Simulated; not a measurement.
The program was given this input:
Input:
```yaml
crystal:
  periodic: [false, false, false]
  atoms:
    - {symbol: N, position_ang: [0.91593820, -1.01982025, 0.87564826]}
    - {symbol: C, position_ang: [0.03254071, -0.30981541, 0.26927437]}
    - {symbol: N, position_ang: [-1.30698194, -0.64004469, 0.52338340]}
    - {symbol: S, position_ang: [0.25125975, 1.00873979, -0.79375255]}
    - {symbol: H, position_ang: [1.85824927, -0.67763911, 0.69333554]}
    - {symbol: H, position_ang: [-1.41986191, -1.59427313, 0.84109213]}
    - {symbol: H, position_ang: [-1.91648140, -0.38997733, -0.24325456]}
basis:
  gaussian:
    orbitals: aug-cc-pVDZ
hamiltonian:
  xc: b3lyp
magnetization: {spin_polarized: true, initial_magnetization: 3}
```

What number of basis functions does B3LYP/aug-cc-pVDZ give?

123

Give the <S^2> at the level B3LYP/aug-cc-pVDZ.

3.760

Give the total energy at the level B3LYP/aug-cc-pVDZ.

-547.437102 Ha. This is the quartet that the input sets, an excited state: the radical's ground state is a doublet.

Roughly what does it cost on one core?

around 11 core-seconds (rough).
